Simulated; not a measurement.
Species: the seaborgium ion Sg3+. Configuration: [Rn] 5f14 6d3. All-electron calculation, Dirac Kohn-Sham, SOGGA, spin-unpolarised, spherical densities, point nucleus; open shells are shared between the two j in proportion to 2j + 1. Program: a radial shooting solver on a logarithmic mesh with Libxc functionals.

Normalised radial functions P(r) = r R(r) (large component), r in bohr:

r            6p1/2    6d3/2
0.0005511   0.0191   0.0000
0.0008696   0.0266   0.0000
0.001372    0.0376   0.0001
0.002147    0.0538   0.0003
0.003388    0.0787   0.0008
0.005345    0.1154   0.0021
0.008434    0.1645   0.0060
0.01331     0.2135   0.0165
0.02083     0.2193   0.0418
0.03286     0.1035   0.0945
0.05184    -0.1583   0.1659
0.0818     -0.3021   0.1713
0.1291      0.0778  -0.0225
0.202       0.4165  -0.2506
0.3187     -0.2737  -0.0135
0.5028     -0.4601   0.3796
0.7933      0.7520  -0.0244
1.252       1.0201  -0.7002
1.975       0.3631  -0.7506
3.091       0.0392  -0.3476
4.877       0.0007  -0.0585

6p1/2: eigenvalue -87.915 eV, 4 radial nodes at r = 0.0402, 0.121, 0.279, 0.609 bohr, <r> = 1.18 bohr, 90 % of the charge inside 1.69 bohr. 6d3/2: eigenvalue -30.127 eV, 3 radial nodes at r = 0.124, 0.323, 0.782 bohr, <r> = 1.92 bohr, 90 % of the charge inside 2.85 bohr.

The run behind this took 0.3 s on one thread (processor not recorded).
